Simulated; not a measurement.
Consider the ligand exchange at a Zr–N bond: `O=C=[N][Zr]([F])([F])[F]` + `CC(C)(C)N` → `CC(C)(C)[NH][Zr]([F])([F])[F]` + `N=C=O`.

Isolated molecules relaxed with PBE0-D4/def2-TZVP; ΔE leaves out vibrations. CCSD(T)/CBS is the MP2 limit (def2-TZVPP, def2-QZVPP) plus CCSD(T) − MP2 in def2-TZVPP, frozen cores. This one scheme is used for every species. DFT in def2-TZVPP. B3LYP here is the variant with VWN-RPA as its local correlation; programs differ in this. HSE06 is defined as in plane-wave codes. def2 core potentials past Kr. For Zr outer-core shells are correlated without core-valence functions, which leaves a few kJ/mol of doubt a bond. One conformer a species, not always the lowest.

CCSD(T)/CBS gives +52.4 kJ/mol.

Another level gave +61.8 kJ/mol. Which?
A. revPBE-D4/def2-TZVPP
B. HSE06/def2-TZVPP
C. PBE/def2-TZVPP
D. B3LYP/def2-TZVPP

B. HSE06 61.8, PBE 57.3, revPBE-D4 52.0, B3LYP 66.0 kJ/mol.

Largest T1 diagnostic among the species: 0.018.

In def2-TZVPP, CCSD(T) changes the Hartree–Fock value by −34.9 kJ/mol (the triples alone add −4.6 kJ/mol) and MP2 changes it by −36.4 kJ/mol. From PBE to PBE0 (25 % exact exchange), in def2-TZVPP and without D4, ΔE moves by +4.4 kJ/mol.

CCSD(T)/CBS has its own doubt, a few kJ/mol and more with outer-core shells, so smaller differences from it don't rank the levels.

Wall times of runs on species here (4 to 19 atoms): revPBE-D4/def2-TZVPP single point (4 runs), 1 to 9 s each on 2 to 5 threads, plus one NVIDIA H100 GPU for one of the runs; CCSD(T)/def2-TZVPP single point (4 runs), 3.2 s to 12 min each on 2 to 5 threads, plus one NVIDIA H100 GPU for one of the runs. They ran on AMD EPYC or AMD EPYC 7R13 (where recorded). Some hosts and some GPUs were shared with other jobs. The program was a development build.
